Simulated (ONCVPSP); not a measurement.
**Pseudopotential generation for Al: ONCV, LDA (Perdew-Wang 92), scalar-relativistic.**

```
Element                 : Al
Generator               : ONCVPSP 4.0.1
Type                    : optimised norm-conserving Vanderbilt (ONCV)
Functional              : LDA (Perdew-Wang 92)
Relativity              : scalar-relativistic
Frozen core             : [Ne]
Valence charge          : 3
Reference configuration : 3s2 3p1
Partial waves           : 3s: rc 2.30 bohr, ncon 4, nbas 9, qcut 3.5 1/bohr, 2 projectors, debl 0.4 Ha; 3p: rc 2.10 bohr, ncon 4, nbas 9, qcut 3.6 1/bohr, 3 projectors, debl 2.5 Ha
Local potential         : polynomial inside 1.45 bohr (lpopt 5, dvloc0 0 Ha)
Core correction         : Teter function, fcfact 3.75, rcfact 1
```

All-electron outer shells of the reference configuration (LDA (PZ), scalar-relativistic, ld1.x):

| shell | level (eV) | outermost node (bohr) | outermost maximum (bohr) |
| --- | --- | --- | --- |
| 2s | -107.50 | 0.17 | 0.50 |
| 2p | -69.71 | – | 0.43 |
| 3s | -7.84 | 0.80 | 2.06 |
| 3p | -2.79 | 0.82 | 2.64 |

Calculated quality:

```
Cutoffs needed             : 4.8 Ha and 7.4 Ha (the cutoffs (Ha) at which the residual kinetic energy of the hardest occupied pseudo-wave falls to 1 and 0.1 mHa per electron) The cutoffs count occupied waves only; projector 3 of the p channel, the hardest unoccupied one, needs 79 Ha at the loose tolerance.
Ghost test                 : no bound ghost flagged; GHOST(+) flagged for s at 87.4 eV
Largest excitation error   : +59 meV (all-electron minus pseudo) for 3s1 3p0, out of 4 test configurations
rms error of d²Exc/dni dnj : 3.37 mHa without and 2.42 mHa with the model core
```

Generation and tests took about 3.6 s on one core of a shared server CPU.
